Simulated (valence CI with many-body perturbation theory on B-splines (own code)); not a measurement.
**Bh CIII: E2, E3, M1, M2 decay**

Level of theory: configuration interaction combined with many-body perturbation theory (CI+MBPT): three valence electrons over a frozen Dirac-Fock core [He], radial functions for each j: 11 s, 11 p, 10 d, 8 f, 5 g, 2 h, with the one-electron correlation potential Σ1 (screened to all orders), the two-electron term Σ2, the three-electron term Σ3, Breit, model QED; selected single and double excitations, second order for the rest, scaled by the run's own slope (own B-spline code, finite nucleus).

The last digits are not significant, and no measured levels were compared; by estimate large intervals hold to a few tenths of a per cent, small ones and those within an open d or f shell to about a per cent.

Lines 51 to 100 of 117 in falling wavelength, among levels below 42262 eV, chosen from the decays that carry over 1 % of a level's rate. Wavelengths and rates use the calculated energies. Electric multipoles are in the length gauge, E1 and E2 with the static RPA response of the core. S is in atomic units (e²a₀⁴ for E2 and M2, e²a₀⁶ for E3), for M1 in squared Bohr magnetons. Weak lines are less certain than strong ones. Lines between different terms over intervals too small for the method are left out, as are lines whose strength nearly cancels. The highest levels of a list are the least certain.

Levels are named by their leading jj configuration (3d3/2^4 stands for four electrons in 3d with j = 3/2), which in mixed levels can hold well under half, so a name can repeat and another be missing. Letters in brackets count levels of one name in rising energy.

| λ vac (Å) | Upper | Lower | Type | A (s⁻¹) | S (a.u.) |
| --- | --- | --- | --- | --- | --- |
| 0.4149 | (2s^2 3p3/2) J=3/2 | (2s^2 2p1/2) J=1/2 | M1 | 2.07e+12 | 2.19e-02 |
| 0.4147 | (2s 2p3/2 3p3/2) J=5/2 [a] | (2s 2p1/2 2p3/2) J=5/2 | E2 | 1.12e+13 | 7.37e-07 |
| 0.4145 | (2s 2p3/2 3p3/2) J=1/2 [b] | (2s 2p1/2 2p3/2) J=3/2 [b] | E2 | 1.64e+13 | 3.58e-07 |
| 0.4095 | (2p1/2 2p3/2 3d3/2) J=5/2 [a] | (2s 2p1/2 2p3/2) J=1/2 | E2 | 3.93e+13 | 2.42e-06 |
| 0.4095 | (2s 2p1/2 3d3/2) J=3/2 [a] | (2s^2 2p1/2) J=1/2 | E2 | 3.82e+13 | 1.57e-06 |
| 0.4093 | (2p1/2 2p3/2 3d3/2) J=7/2 | (2s 2p1/2 2p3/2) J=3/2 [b] | E2 | 7.98e+13 | 6.54e-06 |
| 0.4090 | (2s 2p1/2 3d3/2) J=5/2 | (2s^2 2p1/2) J=1/2 | E2 | 1.13e+14 | 6.94e-06 |
| 0.4088 | (2p1/2^2 3d3/2) J=3/2 | (2s 2p1/2^2) J=1/2 | E2 | 1.49e+14 | 6.05e-06 |
| 0.4086 | (2s 2p3/2 3d3/2) J=7/2 | (2s^2 2p3/2) J=3/2 | E2 | 1.08e+14 | 8.80e-06 |
| 0.4076 | (2p1/2 2p3/2 3d3/2) J=5/2 [a] | (2s 2p1/2 2p3/2) J=5/2 | E2 | 4.62e+13 | 2.79e-06 |
| 0.4074 | (2p1/2 2p3/2 3d3/2) J=7/2 | (2s 2p1/2 2p3/2) J=5/2 | E2 | 5.82e+13 | 4.67e-06 |
| 0.4071 | (2p1/2 2p3/2 3d3/2) J=5/2 [a] | (2s 2p1/2 2p3/2) J=3/2 [a] | E2 | 5.58e+13 | 3.34e-06 |
| 0.4070 | (2p1/2 2p3/2 3d3/2) J=3/2 [b] | (2s 2p1/2 2p3/2) J=5/2 | E2 | 1.24e+14 | 4.96e-06 |
| 0.4070 | (2p1/2 2p3/2 3d3/2) J=3/2 [a] | (2s 2p1/2 2p3/2) J=3/2 [a] | E2 | 1.08e+14 | 4.31e-06 |
| 0.4069 | (2p1/2 2p3/2 3d3/2) J=7/2 | (2s 2p1/2 2p3/2) J=3/2 [a] | E2 | 1.21e+13 | 9.62e-07 |
| 0.4068 | (2p1/2 2p3/2 3d3/2) J=1/2 [a] | (2s 2p1/2 2p3/2) J=3/2 [a] | E2 | 1.34e+14 | 2.67e-06 |
| 0.4068 | (2p1/2 2p3/2 3d3/2) J=1/2 [b] | (2s 2p1/2 2p3/2) J=5/2 | E2 | 1.44e+14 | 2.87e-06 |
| 0.4066 | (2s 2p3/2 3d5/2) J=9/2 | (2s 2p1/2 2p3/2) J=5/2 | M2 | 1.30e+12 | 1.28e-07 |
| 0.4066 | (2s 2p3/2 3d5/2) J=9/2 | (2s 2p1/2 2p3/2) J=5/2 | E3 | 1.84e+11 | 1.08e-08 |
| 0.4063 | (2s 2p3/2 3d3/2) J=1/2 [b] | (2s^2 2p3/2) J=3/2 | E2 | 1.08e+14 | 2.13e-06 |
| 0.4061 | (2s 2p3/2 3d5/2) J=9/2 | (2s 2p1/2 2p3/2) J=3/2 [a] | E3 | 3.93e+11 | 2.28e-08 |
| 0.4018 | (2p1/2 2p3/2 3d5/2) J=3/2 [a] | (2s 2p1/2 2p3/2) J=1/2 | E2 | 6.40e+13 | 2.39e-06 |
| 0.4017 | (2p1/2 2p3/2 3d5/2) J=5/2 [a] | (2s 2p1/2 2p3/2) J=3/2 [b] | E2 | 6.74e+13 | 3.78e-06 |
| 0.4012 | (2s 2p1/2 3d5/2) J=5/2 [b] | (2s^2 2p1/2) J=1/2 | E2 | 1.54e+14 | 8.56e-06 |
| 0.4011 | (2p1/2^2 3d5/2) J=5/2 | (2s 2p1/2^2) J=1/2 | E2 | 1.49e+14 | 8.27e-06 |
| 0.4011 | (2s 2p1/2 3d5/2) J=3/2 | (2s^2 2p1/2) J=1/2 | E2 | 1.81e+14 | 6.71e-06 |
| 0.4010 | (2p1/2 2p3/2 3d5/2) J=1/2 | (2s 2p1/2 2p3/2) J=3/2 [b] | E2 | 1.28e+14 | 2.38e-06 |
| 0.4010 | (2s 2p3/2 3d5/2) J=5/2 [a] | (2s^2 2p3/2) J=3/2 | E2 | 9.35e+13 | 5.19e-06 |
| 0.4007 | (2s 2p3/2 3d5/2) J=3/2 [a] | (2s^2 2p3/2) J=3/2 | E2 | 1.81e+14 | 6.67e-06 |
| 0.4003 | (2s 2p3/2 3d5/2) J=1/2 | (2s^2 2p3/2) J=3/2 | E2 | 1.84e+14 | 3.38e-06 |
| 0.4002 | (2p1/2 2p3/2 3d5/2) J=7/2 [a] | (2s 2p1/2 2p3/2) J=5/2 | E2 | 1.07e+13 | 7.87e-07 |
| 0.4001 | (2p1/2 2p3/2 3d5/2) J=9/2 | (2s 2p1/2 2p3/2) J=5/2 | E2 | 1.55e+14 | 1.42e-05 |
| 0.3997 | (2p1/2 2p3/2 3d5/2) J=7/2 [a] | (2s 2p1/2 2p3/2) J=3/2 [a] | E2 | 1.41e+14 | 1.03e-05 |
| 0.3993 | (2s 2p3/2 3d5/2) J=7/2 [b] | (2s^2 2p3/2) J=3/2 | E2 | 1.12e+14 | 8.14e-06 |
| 0.3885 | (2p1/2^2 5f5/2) J=5/2 | (2p1/2^2 2p3/2) J=3/2 | E2 | 1.04e+13 | 4.95e-07 |
| 0.3883 | (2s 2p1/2 5f7/2) J=7/2 [a] | (2s 2p1/2 2p3/2) J=3/2 [b] | E2 | 1.26e+13 | 7.96e-07 |
| 0.3882 | (2s^2 5p3/2) J=3/2 | (2s^2 2p3/2) J=3/2 | E2 | 2.59e+12 | 8.16e-08 |
| 0.3878 | (2s 2p1/2 5f7/2) J=5/2 | (2s 2p1/2 2p3/2) J=1/2 | E2 | 3.02e+13 | 1.42e-06 |
| 0.3878 | (2p1/2^2 5f7/2) J=7/2 | (2p1/2^2 2p3/2) J=3/2 | E2 | 4.37e+13 | 2.74e-06 |
| 0.3878 | (2s 2p1/2 5f7/2) J=7/2 [b] | (2s 2p1/2 2p3/2) J=3/2 [b] | E2 | 2.53e+13 | 1.59e-06 |
| 0.3877 | (2s 2p1/2 5f7/2) J=5/2 | (2s 2p1/2 2p3/2) J=3/2 [b] | E2 | 9.75e+12 | 4.58e-07 |
| 0.3864 | (2s^2 5f5/2) J=5/2 | (2s^2 2p3/2) J=3/2 | E2 | 1.03e+13 | 4.73e-07 |
| 0.3861 | (2s 2p1/2 5f7/2) J=7/2 [a] | (2s 2p1/2 2p3/2) J=3/2 [a] | E2 | 3.04e+13 | 1.87e-06 |
| 0.3861 | (2s 2p1/2 5f7/2) J=9/2 | (2s 2p1/2 2p3/2) J=5/2 | E2 | 4.20e+13 | 3.22e-06 |
| 0.3861 | (2s 2p1/2 5f7/2) J=7/2 [b] | (2s 2p1/2 2p3/2) J=5/2 | E2 | 9.42e+12 | 5.77e-07 |
| 0.3857 | (2s^2 5f7/2) J=7/2 | (2s^2 2p3/2) J=3/2 | E2 | 4.23e+13 | 2.58e-06 |
| 0.3856 | (2s 2p1/2 5f7/2) J=7/2 [b] | (2s 2p1/2 2p3/2) J=3/2 [a] | E2 | 8.76e+12 | 5.33e-07 |
| 0.3332 | (2s 2p1/2 4p3/2) J=5/2 | (2s 2p1/2^2) J=1/2 | E2 | 7.20e+12 | 1.59e-07 |
| 0.3318 | (2s^2 4p3/2) J=3/2 | (2s^2 2p1/2) J=1/2 | E2 | 8.78e+12 | 1.26e-07 |
| 0.3311 | (2s 2p1/2 4f5/2) J=5/2 [a] | (2s 2p1/2^2) J=1/2 | E2 | 2.58e+13 | 5.50e-07 |

Run time: the calculation behind this took 99 s (wall time) on one thread of Arm Neoverse V1. The host was shared with other jobs, which can slow a run.
